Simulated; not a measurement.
Q: Pa+, configuration [Rn] 5f2 7p2 (not the ground configuration). Method: Dirac Kohn-Sham, PBE, spin-unpolarised, spherical densities, point nucleus; open shells are shared between the two j in proportion to 2j + 1; computed with a radial shooting solver on a logarithmic mesh with Libxc functionals. Some entries of the table are withheld. Estimate them.

orbital      occ.  eigenvalue (eV)  <r^2> (bohr^2)  <1/r> (bohr^-1)
1s1/2           2        -112803.6       0.0002695            120.7
2s1/2           2        -20986.20        0.003980            30.41
2p1/2           2        -20223.95             (1)            30.30
2p3/2           4        -16596.35             (2)            22.50
3s1/2           2        -5283.743         0.02575            11.07
3p1/2           2        -4938.634         0.02317            10.96
3p3/2           4        -4105.209         0.02932            8.902
3d3/2           4        -3558.827         0.02203            8.805
3d5/2           6        -3388.866         0.02367            8.386
4s1/2           2        -1343.133          0.1198            4.739
4p1/2           2              (3)          0.1198            4.624
4p3/2           4              (4)          0.1476            3.916
4d3/2           4        -725.9626          0.1476            3.735
4d5/2           6        -686.1397          0.1566            3.588
4f5/2           6        -362.6435          0.1518            3.315
4f7/2           8        -352.3789          0.1563            3.260
5s1/2           2        -302.9641          0.5210            2.090
5p1/2           2        -243.5955          0.5689            1.977
5p3/2           4        -193.3598          0.7023            1.716
5d3/2           4        -106.7627          0.9034              (5)
5d5/2           6         -99.3616          0.9621              (6)
6s1/2           2         -55.1904           2.537              (7)
6p1/2           2         -38.1566           3.174           0.7807
6p3/2           4         -29.8090           4.059           0.6770
5f5/2    0.857143         -12.1817           2.802           0.8872
5f7/2     1.14286         -11.4476           2.970           0.8642
7p1/2    0.666667          -7.6715           21.91              (8)
7p3/2     1.33333          -6.6471           26.71              (9)

A: 
(1) 2p1/2 <r^2> (bohr^2): 0.002751
(2) 2p3/2 <r^2> (bohr^2): 0.003918
(3) 4p1/2 eigenvalue (eV): -1188.403
(4) 4p3/2 eigenvalue (eV): -972.3775
(5) 5d3/2 <1/r> (bohr^-1): 1.491
(6) 5d5/2 <1/r> (bohr^-1): 1.436
(7) 6s1/2 <1/r> (bohr^-1): 0.8811
(8) 7p1/2 <1/r> (bohr^-1): 0.2807
(9) 7p3/2 <1/r> (bohr^-1): 0.2520

Time and hardware: the run behind this took 0.22 s of wall time on one thread (processor not recorded).
